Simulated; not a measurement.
Results of a calculation; reference values are marked as such.
Species: Sb+. Configuration: [Kr] 4d10 5s2 5p1.75 6s0.25 (fractional occupations, a model configuration). Code: a radial shooting solver on a logarithmic mesh with Libxc functionals. Model: Dirac Kohn-Sham, LDA (Slater exchange, Perdew-Zunger correlation), spin-unpolarised, spherical densities, point nucleus; open shells fill j = l - 1/2 first.

Normalised radial functions P(r) = r R(r) (large component), r in bohr:

r,4p3/2,4d3/2
0.001835,0.0024,0.0000
0.002507,0.0043,0.0000
0.003425,0.0078,0.0001
0.004642,0.0137,0.0002
0.006342,0.0243,0.0005
0.008664,0.0422,0.0012
0.01184,0.0718,0.0026
0.01617,0.1183,0.0060
0.02209,0.1870,0.0134
0.03018,0.2782,0.0291
0.04123,0.3791,0.0607
0.05633,0.4517,0.1197
0.07634,0.4294,0.2151
0.1043,0.2344,0.3539
0.1425,-0.1473,0.5030
0.1946,-0.5594,0.5762
0.2659,-0.6724,0.4485
0.3633,-0.2302,0.0474
0.4963,0.5880,-0.5233
0.678,1.1814,-0.9754
0.9263,1.1313,-1.0573
1.255,0.6735,-0.8088
1.715,0.2468,-0.4468
2.343,0.0524,-0.1744
3.201,0.0056,-0.0443
4.373,0.0002,-0.0064
5.974,0.0000,-0.0004
8.161,0.0000,0.0000
11.15,0.0000,0.0000
15.23,0.0000,0.0000

4p3/2: eigenvalue -108.19 eV, 2 radial nodes at r = 0.128, 0.399 bohr, <r> = 0.862 bohr, 90 % of the charge inside 1.27 bohr. 4d3/2: eigenvalue -43.570 eV, 1 radial node at r = 0.374 bohr, <r> = 1.02 bohr, 90 % of the charge inside 1.58 bohr.

Run time: the run behind this took 0.22 s on one thread (processor not recorded).
